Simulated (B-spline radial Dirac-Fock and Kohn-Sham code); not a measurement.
X-ray lines that fill the 2p3/2 vacancy in Db⁶⁺

System: the Db⁶⁺ ion in the configuration [Rn] 5f13 (tabulated as the ground configuration, which this calculation does not bear out).

Input of the calculation (task.json; shells as n, l, electrons):

```json
{"items": [{
  "Z": 105,
  "q": 6,
  "cfg": [[1, 0, 2], [2, 0, 2], [2, 1, 6], [3, 0, 2], [3, 1, 6], [3, 2, 10], [4, 0, 2], [4, 1, 6], [4, 2, 10], [4, 3, 14], [5, 0, 2], [5, 1, 6], [5, 2, 10], [5, 3, 13], [6, 0, 2], [6, 1, 6]],
  "A": 268,
  "rrms": 5.9599,
  "do": ["binding", "quiet", "decay"],
  "holes": ["K", "L1", "L2", "L3", "M1", "M2", "M3", "M4", "M5", "N1", "N2", "N3", "N4", "N5", "N6", "N7"]
}]}
```

Launch: `python xray_run.py task.json out`

Model: independent-particle radiative and Coulomb Auger rates from relativistic LDA hole-state orbitals, with Dirac-Fock energies. Program: a radial finite-basis atomic code.

| line | multipole | energy (eV) | width (meV) | share (%) |
| --- | --- | --- | --- | --- |
| Lℓ (L3-M1) | E1 | 14934.5 | 361 | 5.46 |
| L3-M2 | E2 | 15403.3 | 4.88 | 0.0737 |
| L3-M3 | E2 | 17196.8 | 4.60 | 0.0695 |
| Lα2 (L3-M4) | E1 | 17910.2 | 490 | 7.41 |
| Lα1 (L3-M5) | E1 | 18237.1 | 4290 | 64.9 |
| Lβ6 (L3-N1) | E1 | 21035.3 | 93.9 | 1.42 |
| L3-N3 | E2 | 21757.8 | 1.32 | 0.0200 |
| Lβ15 (L3-N4) | E1 | 22101.2 | 103 | 1.56 |
| Lβ2 (L3-N5) | E1 | 22187.4 | 968 | 14.6 |
| L3-N6 | E2 | – | 2.15 | 0.0325 |
| L3-N7 | E2 | – | 11.6 | 0.176 |
| Lβ7 (L3-O1) | E1 | 22818.4 | 26.7 | 0.403 |
| L3-O4 | E1 | 23188.5 | 23.4 | 0.354 |
| Lβ5 (L3-O5) | E1 | 23208.4 | 219 | 3.32 |
| L3-P1 | E1 | 23309.2 | 6.00 | 0.0907 |
| L3-O7 | E2 | 23373.9 | 1.96 | 0.0296 |

The listed lines hold 100.0 % of the radiative rate. A dash stands for an energy that rests on an unreliable hole state. The radiative width is 6.62 eV in the length form and 6.72 eV in the velocity form; the two differ because the transition energies are not eigenvalue differences of the potential that gave the orbitals.
